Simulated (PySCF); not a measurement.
## Calibrating a computed deprotonation enthalpy (ΔH)

Computed at ωB97X-D3(BJ)/ma-def2-TZVP // PBE0-D3(BJ)/ma-def2-SVP with PySCF (density fitting, grid level 2). The prefix ma- adds one diffuse s and one diffuse p function on all atoms but H. ωB97X-D3(BJ) is ωB97X-V with D3(BJ) in place of VV10. Thermal corrections: PBE0-D3(BJ)/ma-def2-SVP frequencies, unscaled, ideal gas at 298.15 K and 1 bar, quasi-RRHO entropy.

```tsv
molecule	computed / kJ/mol	measured / kJ/mol
`CS(=O)(=O)C(F)(F)F` (C2H3F3O2S)	1464	1452
2,2-difluoroethanol, `OCC(F)F` (C2H4F2O)	1537	1533
1,3-difluorobenzene, `Fc1cccc(F)c1` (C6H4F2)	1586	1570
allyl chloride, `C=CCCl` (C3H5Cl)	1601	1580
1,4-difluorobenzene, `Fc1ccc(F)cc1` (C6H4F2)	1612	1590
2-fluoropropene, `C=C(C)F` (C3H5F)	1613	1582
allyl fluoride, `C=CCF` (C3H5F)	1626	?
vinyl fluoride, `C=CF` (C2H3F)	1642	1618
methyl fluoride, `CF` (CH3F)	1722	1711
```

Fit a straight line to the complete rows and predict the measured value of allyl fluoride, `C=CCF` (C3H5F).

measured = 36.3 + 0.9662·computed (8 points, rms 8 kJ/mol, correlation 0.994). At 1626 this gives 1607 kJ/mol; the measured value is 1628 kJ/mol, so the fit is off by 21.

Measured values: NIST Chemistry WebBook, evaluated or the median of agreeing entries.

2-fluoropropene: the gap is larger than usual, and may come from another state, site, conformer or species, from the functional or basis, or from an outlying measurement.

(allyl fluoride) Run with `OMP_NUM_THREADS=1 python redox_run.py task.json out` on 1 thread of Arm Neoverse V2, a shared host. Structures, frequencies and single points: 5.7 min of wall time.
